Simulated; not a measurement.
Mo II, configuration [Kr] 4d5.

Calculated with a radial shooting solver on a logarithmic mesh with Libxc functionals: non-relativistic Kohn-Sham, BLYP, spin-unpolarised, spherical densities, point nucleus; relativity is left out, which matters for an element this heavy.

Energy parts (eV):
part                       energy
total                 -108226.014
kinetic                108179.949
electron-nucleus      -257424.928
Hartree                 44327.273
exchange-correlation    -3308.308

Orbitals (lengths in bohr, moments of r in powers of bohr):
1s: occ. 2; eigenvalue (eV) -19335.56; <r^4> 7.882e-06
2s: occ. 2; eigenvalue (eV) -2690.346; <r^4> 0.001497
2p: occ. 6; eigenvalue (eV) -2478.843; <r^4> 0.001005
3s: occ. 2; eigenvalue (eV) -461.3342; <r^4> 0.07649
3p: occ. 6; eigenvalue (eV) -380.0470; <r^4> 0.07943
3d: occ. 10; eigenvalue (eV) -231.0056; <r^4> 0.08247
4s: occ. 2; eigenvalue (eV) -67.3905; <r^4> 3.263
4p: occ. 6; eigenvalue (eV) -44.3502; <r^4> 5.165
4d: occ. 5; eigenvalue (eV) -10.5168; <r^4> 40.09

The highest occupied level is 4d at -10.517 eV. The density falls to 0.001 e/bohr^3 at r = 4.00 bohr. Virial ratio -V/T = 2.00043. The electron density at the nucleus is 5.168e+04 e/bohr^3. Summed over all electrons, <r^2> = 39.49 bohr^2, which gives a Langevin (diamagnetic) susceptibility term of -31.3 x 10^-6 cm^3/mol.

Run time: the calculation behind this took 0.09 s (wall time) on one thread (processor not recorded).
